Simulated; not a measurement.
# Reading a saddle point

A first-order saddle point of C₃H₁₁Al, singlet, PBE0-D4/def2-TZVP, with one imaginary mode of 1281i cm⁻¹:

```xyz
15
angstrom
Al 0.2076 -0.1973 -0.2647
H 1.4658 0.8996 -0.8050
C 0.9939 -1.5701 0.8754
C -1.1306 -0.3876 -1.6703
H 0.8349 1.3321 -0.0779
C -0.2453 1.5346 0.9171
H 1.4503 -2.3741 0.2907
H 0.2341 -2.0303 1.5155
H 1.7672 -1.1573 1.5292
H -0.8235 -1.1106 -2.4315
H -2.0827 -0.7389 -1.2594
H -1.3224 0.5629 -2.1758
H -0.6714 2.4252 0.4511
H -1.0849 0.9837 1.3641
H 0.4071 1.8280 1.7417
```

Computed with an electronic-structure code (basis: def2-TZVPP and def2-QZVPP); correlated methods freeze the cores. Extrapolation: Hartree–Fock as exp(−7.88 √X), correlation as X^−2.97.

**Question.** Which contacts change along the imaginary mode, and what lies on either side? (A judgement: the text doesn't fix the answer.)

**Answer.** Computed: The step is C₂H₇Al ([CH3][AlH][CH3]) + CH₄ → C₃H₉Al ([CH3][Al]([CH3])[CH3]) + H₂, with the molecules in contact on both sides. Shortening one way: Al1–C6, H2–H5; lengthening the same way: Al1–H2, H5–C6.
| pair | one side (Å) | saddle (Å) | other side (Å) |
| --- | --- | --- | --- |
| Al1–C6 | 2.93 | 2.15 | 1.96 |
| H2–H5 | 2.46 | 1.06 | 0.75 |
| Al1–H2 | 1.60 | 1.75 | 2.39 |
| H5–C6 | 1.10 | 1.48 | 2.85 |

**Question.** Which side is lower, and how far does the saddle lie above each? (An estimate is asked for; the value comes from the calculation.)

**Answer.** By the calculation: The side with Al1–H2, H5–C6 short is lower by 6.60 kcal/mol; the saddle lies 34.56 kcal/mol above it and 27.96 kcal/mol above the other (CCSD(T) at an estimated basis limit (MP2 extrapolated from triple and quadruple zeta, plus CCSD(T) − MP2 in triple zeta); electronic energies).

No T1 diagnostic of these runs exceeds 0.010. The start structure is not quite a true minimum (one mode of 42i cm⁻¹).

Labels in which every atom is bracketed show which atoms are joined, not bond orders.

For scale, one of the runs: CCSD(T)/def2-TZVPP, 289 basis functions, launched by `dft run in.yaml --threads 8 --pin off --events-out ev --progress --plain --max-ram 19148MiB`. Hardware: 8 CPU threads of an Intel Xeon Platinum 8375C, shared host. Wall time 46 s; peak host memory 8.8 GiB.
